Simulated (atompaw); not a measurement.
Cutoff test, Po (Z = 84), PAW (atompaw)

* Element: Po
* Generator: atompaw 4.2.0.5
* Type: PAW
* Functional: PBE
* Relativity: scalar-relativistic
* Frozen core: [Kr] 4d10 4f14
* Valence charge: 24
* Reference configuration: 5s2 5p6 5d10 6s2 6p4
* Partial waves: 5s (bound): rc 1.45 bohr; 6s (bound): rc 1.40 bohr; 5p (bound): rc 1.50 bohr; 6p (bound): rc 1.90 bohr; 5d (bound): rc 1.90 bohr; 5d channel at -1.55 Ry: rc 1.90 bohr
* Local potential: bessel scheme, radius 1.25 bohr
* Core correction: smooth core density matched at 1.55 bohr
* Augmentation charge: sinc compensation charge, radius 1.85 bohr; PAW radius 1.90 bohr; waves and projectors: custom polynom gramschmidtortho

The pseudo-atom Hamiltonian at the reference potential is diagonalised in spherical Bessel functions j_l(qr) that vanish at 20 bohr, with q² up to the cutoff. All-electron valence levels (Ry): 5s -12.6351, 6s -1.2430, 5p -7.8047, 6p -0.4132, 5d -2.4423.

Question: How do the lowest levels (Ry) of each channel move with the cutoff, and are there ghosts?

Answer:

```csv
cutoff (Ry),s #1,s #2,p #1,p #2,d #1,f #1,f #2,Σ f·Δε (mRy)
8,-10.9461,-0.7950,-1.4916,-0.0802,-0.6502,0.1108,0.2310,61405.5
15,-12.3361,-1.1246,-6.6951,-0.4028,-2.0721,0.1108,0.2309,11235.5
21,-12.6043,-1.2262,-7.5836,-0.4125,-2.4169,0.1108,0.2309,1678.7
35,-12.6321,-1.2418,-7.8004,-0.4131,-2.4395,0.1108,0.2309,63.1
50,-12.6347,-1.2428,-7.8025,-0.4132,-2.4421,0.1108,0.2308,16.8
70,-12.6349,-1.2430,-7.8045,-0.4132,-2.4422,0.1108,0.2308,2.4
90,-12.6350,-1.2430,-7.8045,-0.4132,-2.4423,0.1108,0.2308,1.1
120,-12.6350,-1.2430,-7.8046,-0.4132,-2.4423,0.1108,0.2308,0.2
400,-12.6351,-1.2430,-7.8047,-0.4132,-2.4423,0.1108,0.2308,0.0
```

Result: no extra level below or beside the all-electron valence levels (s, p, d, f tested); 10 mRy is reached at 55 Ry and 1 mRy at 100 Ry.

Cost: the atompaw run behind this took 7.7 s of wall time on one thread (processor not recorded).
